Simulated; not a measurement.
A set of 12 reactions (atomization), with CCSD(T)/CBS values in kJ/mol:

| reaction | ΔE |
| --- | --- |
| `FN(F)F` → 3 F• + N• | 856.5 |
| `F[C](F)(F)[SnH3]` → C• + 3 F• + 3 H• + Sn• | 2501.0 |
| `[SiH3][N]([SiH3])[Ga]([N]([SiH3])[SiH3])[N]([SiH3])[SiH3]` → Ga• + 18 H• + 3 N• + 6 Si• | 8915.2 |
| `[CH3][Al][S]C`• → Al• + 2 C• + 6 H• + S• | 3431.5 |
| `C=CN[SiH2]Cl` → 2 C• + Cl• + 6 H• + N• + Si• | 4092.2 |
| `N#C[SiH2]CF` → 2 C• + F• + 4 H• + N• + Si• | 3491.5 |
| `[SiH3][CH]1[AlH][GeH2]1` → Al• + C• + Ge• + 7 H• + Si• | 3237.5 |
| `N[Si](F)(Cl)Br` → Br• + Cl• + F• + 2 H• + N• + Si• | 2536.4 |
| `CNBCN` → B• + 2 C• + 9 H• + 2 N• | 5242.5 |
| `CN([SiH3])B[SiH3]` → B• + C• + 10 H• + N• + 2 Si• | 5075.4 |
| `CC1(C)C=CC=C1` → 7 C• + 10 H• | 7400.1 |
| `N=[C](N)[GeH3]` → C• + Ge• + 6 H• + 2 N• | 3346.7 |

Calculated with an electronic-structure code (gas phase, PBE0-D4/def2-TZVP geometries, no zero-point term in ΔE). CCSD(T)/CBS adds triple-zeta CCSD(T) − MP2 to the extrapolated MP2 energy (def2 sets, frozen cores). Small cases extrapolate CCSD(T) itself. DFT in def2-TZVPP. B3LYP here is the variant with VWN-RPA as its local correlation; programs differ in this. Open shells (•) are unrestricted, without spin–orbit coupling. Spin–orbit coupling would lower the free atoms: a little for Al, B, C, Cl, F, S, Si; clearly for Br, Ga, Ge; strongly for Sn. Elements past krypton have def2 core potentials. Bonds to Br, Ga, Ge, Sn are less sure, by a few kJ/mol each and by 10 to 20 or more in all where they break to atoms, as the def2 sets lack core-valence functions. Scalar relativity is left out up to krypton. One conformer a species, not always the lowest. Close contacts that the SMILES don't draw, and that count in the energies: H···Al 1.92 Å in `[SiH3][CH]1[AlH][GeH2]1`.

Give the mean, mean absolute and largest difference (level minus CCSD(T)/CBS, kJ/mol) for: PBE-D4, r2SCAN-D4, PBE0-D4, B3LYP-D4, ωB97X-V, B2PLYP, PBE, r2SCAN, HF/def2-TZVPP, MP2/def2-TZVPP, SCS-MP2/def2-TZVPP, HF/CBS(def2), MP2/CBS(def2), CCSD/CBS(def2). (An estimate is asked.)

The program gave:
| level | mean | mean absolute | largest |
| --- | --- | --- | --- |
| PBE-D4 | 67.4 | 92.1 | 210.6 |
| r2SCAN-D4 | 2.6 | 19.9 | -80.5 |
| PBE0-D4 | -5.4 | 38.9 | -164.7 |
| B3LYP-D4 | -1.0 | 23.3 | 46.1 |
| ωB97X-V | 21.7 | 22.5 | 54.8 |
| B2PLYP | -54.0 | 54.0 | -183.4 |
| PBE | 37.3 | 87.8 | -243.7 |
| r2SCAN | -5.1 | 20.9 | -112.6 |
| HF/def2-TZVPP | -1186.1 | 1186.1 | -2406.1 |
| MP2/def2-TZVPP | -62.0 | 64.1 | -237.0 |
| SCS-MP2/def2-TZVPP | -66.5 | 66.5 | -146.2 |
| HF/CBS(def2) | -1177.9 | 1177.9 | -2379.0 |
| MP2/CBS(def2) | 52.4 | 53.0 | 134.3 |
| CCSD/CBS(def2) | -65.8 | 65.8 | -113.4 |

The largest T1 diagnostic in the set is 0.018, for Al• (customary mark 0.045).

CCSD(T)/CBS is a level of theory with its own doubt, and the functionals carry their triple-zeta basis error, so these figures describe this set and don't rank the functionals.

Wall times of runs on species here (4 to 28 atoms): PBE-D4/def2-TZVPP single point (12 runs), 0.85 to 3.6 s each on 2 to 11 threads, plus one NVIDIA H100 GPU for 2 of the runs; PBE0-D4/def2-TZVPP single point (12 runs), 0.8 to 5.5 s each on 2 to 11 threads, plus one NVIDIA H100 GPU for 2 of the runs; r2SCAN-D4/def2-TZVPP single point (12 runs), 1.9 to 8 s each on 2 to 11 threads, plus one NVIDIA H100 GPU for 2 of the runs; wB97X-V/def2-TZVPP single point (12 runs), 2.2 to 12 s each on 2 to 11 threads, plus one NVIDIA H100 GPU for 2 of the runs; PBE0-D4/def2-TZVP vibrational analysis (6 runs), 21 s to 2.8 min each on 2 to 4 threads; CCSD(T)/def2-TZVPP single point (12 runs), 10 s to 15 min each on 2 to 11 threads, plus one NVIDIA H100 GPU for 2 of the runs. They ran on various AMD EPYC, Arm Neoverse and Intel Xeon processors (where recorded). Some hosts and some GPUs were shared, so the times are rough. The program was a development build.
